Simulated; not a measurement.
Reactions of H9NOSi3 (`[SiH3]N[SiH2]O[SiH3]`).

Isolated molecules relaxed with PBE0-D4/def2-TZVP; ΔE leaves out vibrations. CCSD(T)/CBS adds triple-zeta CCSD(T) − MP2 to the extrapolated MP2 energy (def2 sets, frozen cores). This one scheme is used for every species, atoms too. Functionals use def2-TZVPP. No spin–orbit coupling; open shells (•) take unrestricted orbitals. Spin–orbit coupling would lower the free atoms: a little for O, Si. Bonds to Br are less sure, by a few kJ/mol each and by 10 to 20 or more in all where they break to atoms, as the def2 sets lack core-valence functions. Scalar relativity is left out up to krypton. One conformer a species, not always the lowest.

```json
{"reaction": "`[SiH3]N[SiH2]O[SiH3]` → 9 H• + N• + O• + 3 Si•", "PBE0-D4 (eV)": "47.73", "ωB97X-V (eV)": "48.95"}
{"reaction": "`[SiH3]N[SiH2]O[SiH3]` + H–F → `F[SiH2]N[SiH3]` + silanol", "PBE0-D4 (eV)": "-0.25", "ωB97X-V (eV)": "-0.30"}
{"reaction": "`[SiH3]N[SiH2]O[SiH3]` + `OB(F)Br` → `[SiH3]N[SiH2]Br` + `OB(F)O[SiH3]`", "PBE0-D4 (eV)": "-0.42", "ωB97X-V (eV)": "-0.40"}
{"reaction": "`[SiH3]N[SiH2]O[SiH3]` → `O[SiH]([SiH3])N[SiH3]`", "PBE0-D4 (eV)": "0.98", "ωB97X-V (eV)": "1.14"}
{"reaction": "`[SiH3]N[SiH2]O[SiH3]` + `CC(O)O` → `CC(O)O[SiH3]` + `O[SiH2]N[SiH3]`", "PBE0-D4 (eV)": "0.30", "ωB97X-V (eV)": "0.30"}
{"reaction": "`[SiH3]N[SiH2]O[SiH3]` + `CO[SiH](C)Cl` → `C[SiH2]N[SiH3]` + `CO[SiH](Cl)O[SiH3]`", "PBE0-D4 (eV)": "0.02", "ωB97X-V (eV)": "0.02"}
{"reaction": "`[SiH3]N[SiH2]O[SiH3]` + `B1C[SiH2][SiH2]1` → `[SiH3]C1B[SiH2][SiH2]1` + `O[SiH2]N[SiH3]`", "PBE0-D4 (eV)": "0.84", "ωB97X-V (eV)": "0.92"}
{"reaction": "`[SiH3]N[SiH2]O[SiH3]` → `N[Si](O)([SiH3])[SiH3]`", "PBE0-D4 (eV)": "1.45", "ωB97X-V (eV)": "1.74"}
{"reaction": "`[SiH3]N[SiH2]O[SiH3]` + `CCBO` → `CCBO[SiH3]` + `O[SiH2]N[SiH3]`", "PBE0-D4 (eV)": "0.23", "ωB97X-V (eV)": "0.22"}
{"reaction": "`[SiH3]N[SiH2]O[SiH3]` + silanol → `O[SiH2][SiH2]O[SiH3]` + `N[SiH3]`", "PBE0-D4 (eV)": "0.83", "ωB97X-V (eV)": "0.94"}
```

(1) Give the CCSD(T)/CBS values in the same order. (Estimate.)

Largest T1 diagnostic: 0.015, for `[SiH3]C1B[SiH2][SiH2]1`.

Answers

(1) The program gave: 48.76, -0.24, -0.40, 1.18, 0.30, 0.01, 0.91, 1.81, 0.22, 0.99 eV.

Wall-clock times of runs on species here (2 to 14 atoms): PBE0-D4/def2-TZVPP single point (21 runs), 0.15 to 11 s each on 2 to 4 threads, plus one NVIDIA H100 GPU for 4 of the runs; PBE0-D4/def2-TZVP vibrational analysis (14 runs), 1.2 s to 4.2 min each on 2 to 4 threads, plus one NVIDIA H100 GPU for one of the runs. They ran on various AMD EPYC, Arm Neoverse and Intel Xeon processors (where recorded). Some hosts and some GPUs were shared, so the times are rough. The program was a development build.
